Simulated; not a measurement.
All-electron atom: Ti IV in [Ne] 3s2 3p4 3d1 4d2 (not the ground configuration). Method: Dirac Kohn-Sham, B86b exchange with PBE correlation, spin-unpolarised, spherical densities, point nucleus; open shells fill j = l - 1/2 first; computed with a radial shooting solver on a logarithmic mesh with Libxc functionals.

Unscreened Slater integrals over Kohn-Sham orbitals (cm^-1). Large and small components are both included. Empty in this configuration: 3d5/2.

F0(4d3/2,4d3/2): 61713
F2(4d3/2,4d3/2): 32357
F0(4d3/2,3d3/2): 80815
F2(4d3/2,3d3/2): 18721
G0(4d3/2,3d3/2): 6734.1
G2(4d3/2,3d3/2): 7590.4
F0(4d3/2,3p3/2): 81382
F2(4d3/2,3p3/2): 17243
G1(4d3/2,3p3/2): 6156.3
G3(4d3/2,3p3/2): 5252.6
F0(4d3/2,3p1/2): 81453
G1(4d3/2,3p1/2): 6261.7
F0(4d3/2,3d5/2): 80797
F2(4d3/2,3d5/2): 18738
G2(4d3/2,3d5/2): 7583.3
G4(4d3/2,3d5/2): 5721.2
F0(3d3/2,3d3/2): 184660
F2(3d3/2,3d3/2): 90195
F0(3d3/2,3p3/2): 190030
F2(3d3/2,3p3/2): 93361
G1(3d3/2,3p3/2): 114570
G3(3d3/2,3p3/2): 71053
F0(3d3/2,3p1/2): 190600
G1(3d3/2,3p1/2): 115110
F0(3d3/2,3d5/2): 184510
F2(3d3/2,3d5/2): 90141
G2(3d3/2,3d5/2): 90090
G4(3d3/2,3d5/2): 57098
F0(3p3/2,3p3/2): 197190
F2(3p3/2,3p3/2): 100060
F0(3p3/2,3p1/2): 197800
G2(3p3/2,3p1/2): 100310
F0(3p3/2,3d5/2): 189880
F2(3p3/2,3d5/2): 93312
G1(3p3/2,3d5/2): 114550
G3(3p3/2,3d5/2): 71044
F0(3p1/2,3p1/2): 198410
F0(3p1/2,3d5/2): 190450
G3(3p1/2,3d5/2): 71278
F0(3d5/2,3d5/2): 184370
F2(3d5/2,3d5/2): 90087
F4(3d5/2,3d5/2): 57098

The calculation behind this took 0.13 s (wall time) on one thread (processor not recorded).
